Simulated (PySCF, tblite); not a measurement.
A database entry of computed molecular properties. Lists by class give the value and the number of equivalent atoms.

```json
{
 "formula": "C6H10N2Si",
 "smiles": "CN[C@@H]1C=C[C@@H](C#N)[SiH2]1",
 "inchi": "InChI=1S/C6H10N2Si/c1-8-6-3-2-5(4-7)9-6/h2-3,5-6,8H,9H2,1H3/t5-,6-/m0/s1",
 "charge": 0,
 "multiplicity": 1,
 "geometry_level": "GFN2-xTB",
 "atoms_angstrom": [
  ["C", 2.233, -0.776, -0.033],
  ["N", 1.912, 0.485, -0.67],
  ["C", 0.534, 0.927, -0.488],
  ["C", 0.087, 0.969, 0.953],
  ["C", -0.942, 0.235, 1.335],
  ["C", -1.668, -0.594, 0.306],
  ["C", -3.054, -0.244, 0.275],
  ["N", -4.158, 0.06, 0.242],
  ["Si", -0.777, -0.178, -1.358],
  ["H", 3.268, -1.027, -0.264],
  ["H", 2.108, -0.77, 1.059],
  ["H", 1.59, -1.554, -0.444],
  ["H", 2.548, 1.2, -0.327],
  ["H", 0.495, 1.943, -0.899],
  ["H", 0.655, 1.576, 1.646],
  ["H", -1.304, 0.208, 2.353],
  ["H", -1.605, -1.657, 0.564],
  ["H", -1.644, 0.596, -2.245],
  ["H", -0.288, -1.39, -2.012]
 ],
 "electronic_structure_code": "PySCF",
 "results": {
  "GFN2-xTB geometry": {
   "point_group": "C1",
   "rotational_constants_GHz": [3.096, 0.885, 0.799]
  },
  "PBE0/pcSseg-1 ground state and GIAO shieldings, non-relativistic": {
   "dipole_D": 4.82,
   "homo_eV": -6.68,
   "lumo_eV": -0.27,
   "shift_vs_computed_TMS_C_by_class_ppm": [
    [149.3, 1],
    [137.5, 1],
    [124.9, 1],
    [57.8, 1],
    [34.4, 1],
    [17.2, 1]
   ],
   "shift_vs_computed_TMS_H_by_class_ppm": [
    [6.05, 1],
    [6.02, 1],
    [4.73, 1],
    [4.41, 1],
    [4.19, 1],
    [2.84, 1],
    [2.38, 3],
    [0.49, 1]
   ],
   "shielding_other_nuclei_by_class_ppm": [
    ["N", -25.6, 1],
    ["N", 226.4, 1],
    ["Si", 378.2, 1]
   ],
   "charges_hirshfeld_e_by_atom": [-0.08, -0.17, -0.07, -0.05, -0.04, -0.09, 0.07, -0.25, 0.37, 0.05, 0.02, 0.04, 0.11, 0.04, 0.05, 0.05, 0.06, -0.06, -0.06]
  },
  "GFN2-xTB harmonic vibrations, gas phase": {
   "strongest_ir_bands_cm-1_km_per_mol_modes": [
    [640.3, 187.1, 1],
    [781.1, 160.9, 1],
    [804.3, 169.8, 1],
    [2289.0, 413.3, 1],
    [2298.3, 146.9, 1],
    [2391.5, 363.3, 1]
   ],
   "zpe_kcal_per_mol": 91.1
  }
 }
}
```

A dipole of 4.82 D is allowed in C1, and pure rotational transitions are dipole-allowed. The rotational constants make it an asymmetric top with κ = (2B − A − C)/(A − C) = -0.93, nearer the prolate limit (−1).

One conformer (not necessarily the lowest) at the GFN2-xTB geometry, without solvent or vibrations. NMR classes are plain means over equivalent atoms (diastereotopic ones count apart unless rotation or inversion swaps them), as if these changed places fast; in this geometry the members of some classes differ.

Wall times with 19 atoms in the input: PBE0/pcSseg-1 NMR shielding in PySCF, 54 s, on one thread of Intel Xeon Platinum 8375C. The times give a sense of scale. The hosts were shared, so the times are rough.
